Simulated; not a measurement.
Reactions of C2H6AlF (`C[CH](F)[AlH2]`).

Gas-phase electronic energies from the program, PBE0-D4/def2-TZVP geometries. CBS: MP2 limit from def2 TZ/QZ plus the TZ coupled-cluster correction, frozen cores. This one scheme is used for every species. DFT in def2-TZVPP. B3LYP here is the variant with VWN-RPA as its local correlation; programs differ in this. Scalar relativity is left out up to krypton. Each species was taken in one conformer, which may not be the lowest. Close contacts that the SMILES don't draw, and that count in the energies: O···Al 2.06 Å in `C[CH]([AlH2])OC=O`; H···Al 2.01 Å in `[AlH2][S][AlH][SiH3]`; Al···F 1.96 Å in `F[CH](F)[AlH2]`.

```
                                                             reaction  CCSD(T)/CBS(def2) (kcal/mol)
                      `C[CH](F)[AlH2]` + CH₃OH → `COC(C)F` + `[AlH3]`                             ?
           `C[CH](F)[AlH2]` + `O[SiH2]S` → `[AlH2][O][SiH2]S` + `CCF`                         -47.7
                `C[CH](F)[AlH2]` + `O=CO` → `C[CH]([AlH2])OC=O` + H–F                          -6.1
           `C[CH](F)[AlH2]` + `FB(F)Cl` → `F[B](F)[AlH2]` + `CC(F)Cl`                          27.7
`C[CH](F)[AlH2]` + `N[SiH2][SiH3]` → `[AlH2][NH][SiH2][SiH3]` + `CCF`                         -35.0
     `C[CH](F)[AlH2]` + `OC[SiH](F)F` → `F[SiH](F)C[O][AlH2]` + `CCF`                         -42.5
`C[CH](F)[AlH2]` + `[SiH3][AlH][SH]` → `[AlH2][S][AlH][SiH3]` + `CCF`                             ?
 `C[CH](F)[AlH2]` + `Cl[SiH2][ZnH]` → `[AlH2][SiH2][ZnH]` + `CC(F)Cl`                             ?
                      `C[CH](F)[AlH2]` + H–F → `F[CH](F)[AlH2]` + CH₄                           4.5
         `C[CH](F)[AlH2]` + `CC(=N)O` → `C/N=C(\C)O` + `F[CH2][AlH2]`                           9.6
```

Problem. Fill in the missing values. (An estimate is asked.)

Solution. The calculation gave: `C[CH](F)[AlH2]` + CH₃OH → `COC(C)F` + `[AlH3]`: -2.7 kcal/mol; `C[CH](F)[AlH2]` + `[SiH3][AlH][SH]` → `[AlH2][S][AlH][SiH3]` + `CCF`: -39.8 kcal/mol; `C[CH](F)[AlH2]` + `Cl[SiH2][ZnH]` → `[AlH2][SiH2][ZnH]` + `CC(F)Cl`: +19.4 kcal/mol.

Largest T1 diagnostic: 0.016, for `O=CO`.

Wall-clock times of runs on species here (2 to 13 atoms): PBE0-D4/def2-TZVPP single point (26 runs), 0.15 to 8.5 s each on 2 to 4 threads; PBE0-D4/def2-TZVP relaxation (26 runs), 0.76 s to 2.3 min each on 2 to 4 threads; CCSD(T)/def2-TZVPP single point (24 runs), 0.25 s to 10 min each on 2 to 4 threads, plus one NVIDIA H100 GPU for one of the runs; PBE0-D4/def2-TZVP vibrational analysis (21 runs), 1.2 s to 4.4 min each on 2 to 4 threads. They ran on various AMD EPYC, Arm Neoverse and Intel Xeon processors (where recorded). Some hosts and some GPUs were shared, and the program was a development build.
